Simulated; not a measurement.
A set of 12 reactions (silylene extrusion), with CCSD(T)/CBS values in kJ/mol:

| reaction | ΔE |
| --- | --- |
| `C=C([SiH3])SC` → `C=CSC` + `[SiH2]` | 238.3 |
| `C[SiH2]C(C)S` → `CC(C)S` + `[SiH2]` | 263.5 |
| `[BH2][GaH][SiH2]C` → `[BH2][GaH][CH3]` + `[SiH2]` | 260.6 |
| `C=NC[SiH3]` → `C=NC` + `[SiH2]` | 226.5 |
| `CC(C)C[SiH2]CC(C)C` → `CC(C)CCC(C)C` + `[SiH2]` | 259.5 |
| `F[SiH](F)[SiH](Cl)Cl` → `Cl[Si]Cl` + `F[SiH2]F` | 125.8 |
| `O[SiH2]N[SiH](O)O` → `N[SiH](O)O` + `O[SiH]` | 266.8 |
| `BN([SiH3])[SiH2]C` → `BN(C)[SiH3]` + `[SiH2]` | 358.9 |
| `N[SiH](Cl)[GeH3]` → GeH₄ + `N[Si]Cl` | 138.3 |
| `O[SiH](S)[GeH3]` → `[OH][GeH3]` + `[SiH]S` | 251.4 |
| `O[CH]([SiH3])[SnH3]` → `O[CH2][SnH3]` + `[SiH2]` | 230.9 |
| `BO[SiH](N)[SiH3]` → `BO[SiH3]` + `N[SiH]` | 172.8 |

Computed with an electronic-structure code on PBE0-D4/def2-TZVP structures; ΔE is electronic, products minus reactants. CCSD(T)/CBS is the MP2 limit (def2-TZVPP, def2-QZVPP) plus CCSD(T) − MP2 in def2-TZVPP, frozen cores. This one scheme is used for every species. Functionals use def2-TZVPP. Elements past krypton have def2 core potentials. For Ga, Ge, Sn outer-core shells are correlated without core-valence functions, which leaves a few kJ/mol of doubt a bond. Scalar relativity is left out up to krypton. Each species was taken in one conformer, which may not be the lowest.

Problem. Give the mean, mean absolute and largest difference (level minus CCSD(T)/CBS, kJ/mol) for: ωB97X-V, ωB97M-V, B2PLYP, r2SCAN, PBE0, MP2/def2-TZVPP, SCS-MP2/def2-TZVPP, CCSD/def2-TZVPP, CCSD(T)/def2-TZVPP, HF/def2-QZVPP, MP2/def2-QZVPP, HF/CBS(def2), MP2/CBS(def2), CCSD/CBS(def2). (An estimate is asked.)

Solution. Computed: 
```csv
level,mean,mean absolute,largest
ωB97X-V,8.5,8.5,14.4
ωB97M-V,-6.4,6.4,-12.6
B2PLYP,-10.0,10.0,-14.3
r2SCAN,14.8,14.8,24.9
PBE0,2.3,4.3,15.0
MP2/def2-TZVPP,10.3,10.3,15.9
SCS-MP2/def2-TZVPP,-2.7,3.5,-9.1
CCSD/def2-TZVPP,-11.3,11.3,-14.5
CCSD(T)/def2-TZVPP,-7.4,7.4,-10.3
HF/def2-QZVPP,-22.6,22.6,-30.3
MP2/def2-QZVPP,14.7,14.7,22.0
HF/CBS(def2),-22.5,22.5,-30.2
MP2/CBS(def2),17.7,17.7,25.4
CCSD/CBS(def2),-3.9,3.9,-7.0
```

The largest T1 diagnostic in the set is 0.016, for `[SiH]S` (customary mark 0.02).

CCSD(T)/CBS is a level of theory with its own doubt, and the functionals carry their triple-zeta basis error, so these figures describe this set and don't rank the functionals.

Wall times of runs on species here (3 to 29 atoms): PBE0-D4/def2-TZVPP single point (30 runs), 0.25 to 8.5 s each on 2 to 6 threads, plus one NVIDIA H100 GPU for 5 of the runs; wB97M-V/def2-TZVPP single point (30 runs), 0.85 to 21 s each on 2 to 6 threads, plus one NVIDIA H100 GPU for 5 of the runs; MP2/def2-QZVPP single point (19 runs), 3.6 to 41 s each on 2 to 6 threads, plus one NVIDIA H100 GPU for 5 of the runs; PBE0-D4/def2-TZVP vibrational analysis (21 runs), 0.9 s to 3.8 min each on 2 to 4 threads, plus one NVIDIA H100 GPU for one of the runs. They ran on various AMD EPYC, Arm Neoverse and Intel Xeon processors (where recorded). Some hosts and some GPUs were shared with other jobs. The program was a development build.
